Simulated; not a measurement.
Values are calculated unless marked as measured or tabulated.
Bk III, configuration [Xe] 4f14 5d10 5f9 6s1 6p6 7p1 (not the ground configuration).

Code: a radial shooting solver on a logarithmic mesh with Libxc functionals. Model: scalar-relativistic Kohn-Sham, PBE, spin-polarised, spherical densities, finite nucleus; open shells are filled with parallel spins first (spin-orbit coupling, left out, can overturn this in heavy ions); Fermi nuclear charge, rms radius 5.82 fm (estimated from 0.836 A^(1/3) + 0.57 fm).

Energy parts (hartree):
| part | energy |
|---|---|
| total | -32045.4129 |
| kinetic | 38536.9225 |
| electron-nucleus | -81832.4007 |
| Hartree | 11769.4096 |
| exchange-correlation | -519.3443 |

Orbitals (lengths in bohr, moments of r in powers of bohr; <r^-3> diverges for s and p1/2; r(90%) holds 90 % of the orbital's charge):
1s up: occ. 1; eigenvalue (hartree) -4853.844; <1/r> 135.3; <r^2> 0.0002247; r(90%) 0.0235
1s down: occ. 1; eigenvalue (hartree) -4853.841; <1/r> 135.3; <r^2> 0.0002247; r(90%) 0.0235
2s up: occ. 1; eigenvalue (hartree) -927.1188; <1/r> 31.93; <r^2> 0.003332; r(90%) 0.0828
2s down: occ. 1; eigenvalue (hartree) -927.1162; <1/r> 31.93; <r^2> 0.003332; r(90%) 0.0828
2p up: occ. 3; eigenvalue (hartree) -755.6318; <r^-3> 59690; <1/r> 25.86; <r^2> 0.003069; r(90%) 0.0819
2p down: occ. 3; eigenvalue (hartree) -755.6292; <r^-3> 59690; <1/r> 25.86; <r^2> 0.003069; r(90%) 0.0819
3s up: occ. 1; eigenvalue (hartree) -238.5989; <1/r> 11.71; <r^2> 0.02136; r(90%) 0.201
3s down: occ. 1; eigenvalue (hartree) -238.5742; <1/r> 11.71; <r^2> 0.02136; r(90%) 0.201
3p up: occ. 3; eigenvalue (hartree) -191.5693; <r^-3> 14780; <1/r> 10.02; <r^2> 0.02340; r(90%) 0.212
3p down: occ. 3; eigenvalue (hartree) -191.5433; <r^-3> 14790; <1/r> 10.02; <r^2> 0.02340; r(90%) 0.212
3d up: occ. 5; eigenvalue (hartree) -153.9472; <r^-3> 1561; <1/r> 9.236; <r^2> 0.01958; r(90%) 0.200
3d down: occ. 5; eigenvalue (hartree) -153.9264; <r^-3> 1562; <1/r> 9.237; <r^2> 0.01958; r(90%) 0.200
4s up: occ. 1; eigenvalue (hartree) -63.19168; <1/r> 5.128; <r^2> 0.09742; r(90%) 0.420
4s down: occ. 1; eigenvalue (hartree) -63.17425; <1/r> 5.128; <r^2> 0.09742; r(90%) 0.420
4p up: occ. 3; eigenvalue (hartree) -47.85558; <r^-3> 3999; <1/r> 4.448; <r^2> 0.1153; r(90%) 0.460
4p down: occ. 3; eigenvalue (hartree) -47.84041; <r^-3> 3998; <1/r> 4.448; <r^2> 0.1153; r(90%) 0.460
4d up: occ. 5; eigenvalue (hartree) -33.53940; <r^-3> 389.0; <1/r> 4.016; <r^2> 0.1250; r(90%) 0.487
4d down: occ. 5; eigenvalue (hartree) -33.52247; <r^-3> 388.9; <1/r> 4.016; <r^2> 0.1250; r(90%) 0.487
4f up: occ. 7; eigenvalue (hartree) -18.78999; <r^-3> 88.88; <1/r> 3.677; <r^2> 0.1203; r(90%) 0.495
4f down: occ. 7; eigenvalue (hartree) -18.76479; <r^-3> 88.88; <1/r> 3.677; <r^2> 0.1202; r(90%) 0.494
5s up: occ. 1; eigenvalue (hartree) -14.94347; <1/r> 2.351; <r^2> 0.4049; r(90%) 0.848
5s down: occ. 1; eigenvalue (hartree) -14.86714; <1/r> 2.357; <r^2> 0.4033; r(90%) 0.846
5p up: occ. 3; eigenvalue (hartree) -10.09278; <r^-3> 998.6; <1/r> 2.010; <r^2> 0.5198; r(90%) 0.967
5p down: occ. 3; eigenvalue (hartree) -9.99458; <r^-3> 1007; <1/r> 2.016; <r^2> 0.5169; r(90%) 0.964
5d up: occ. 5; eigenvalue (hartree) -5.29075; <r^-3> 80.68; <1/r> 1.681; <r^2> 0.7089; r(90%) 1.15
5d down: occ. 5; eigenvalue (hartree) -5.16974; <r^-3> 81.63; <1/r> 1.689; <r^2> 0.7041; r(90%) 1.14
5f up: occ. 7; eigenvalue (hartree) -0.94607; <r^-3> 9.314; <1/r> 1.135; <r^2> 1.647; r(90%) 1.85
5f down: occ. 2; eigenvalue (hartree) -0.81467; <r^-3> 9.183; <1/r> 1.122; <r^2> 1.740; r(90%) 1.92
6s up: occ. 1; eigenvalue (hartree) -2.81101; <1/r> 1.008; <r^2> 1.923; r(90%) 1.86
6s down: occ. 0; eigenvalue (hartree) -2.67533; <1/r> 0.9984; <r^2> 1.960; r(90%) 1.88
6p up: occ. 3; eigenvalue (hartree) -1.64261; <r^-3> 163.5; <1/r> 0.7970; <r^2> 2.949; r(90%) 2.33
6p down: occ. 3; eigenvalue (hartree) -1.53981; <r^-3> 154.2; <1/r> 0.7800; <r^2> 3.058; r(90%) 2.38
6d up: occ. 0; eigenvalue (hartree) -0.64141; <r^-3> 6.873; <1/r> 0.5159; <r^2> 6.934; r(90%) 3.70
6d down: occ. 0; eigenvalue (hartree) -0.58688; <r^-3> 6.175; <1/r> 0.4999; <r^2> 7.220; r(90%) 3.76
6f up: occ. 0; eigenvalue (hartree) -0.20643; <r^-3> 0.2011; <1/r> 0.2065; <r^2> 37.48; r(90%) 8.42
7s up: occ. 0; eigenvalue (hartree) -0.67208; <1/r> 0.3939; <r^2> 11.35; r(90%) 4.54
7s down: occ. 0; eigenvalue (hartree) -0.62863; <1/r> 0.3944; <r^2> 11.29; r(90%) 4.51
7p up: occ. 1; eigenvalue (hartree) -0.45705; <r^-3> 22.31; <1/r> 0.3034; <r^2> 18.59; r(90%) 5.79
7p down: occ. 0; eigenvalue (hartree) -0.40747; <r^-3> 24.02; <1/r> 0.3100; <r^2> 18.14; r(90%) 5.71

The highest occupied level is 7p up at -12.437 eV. The configuration is held as typed, so some empty levels lie below it. The electron density at the nucleus is 1.054e+07 e/bohr^3 (large components only). The density falls to 0.001 e/bohr^3 at r = 4.64 bohr. Spin moment in Bohr magnetons: 7. The spin density at the nucleus is 2425 e/bohr^3 (1s 7, 2s -0, 3s -18, 4s 18, 5s -67, 6s 2486).

The calculation behind this needed 0.4 s of wall time on one thread of Arm Neoverse V2. The host was shared, so the time is rough.
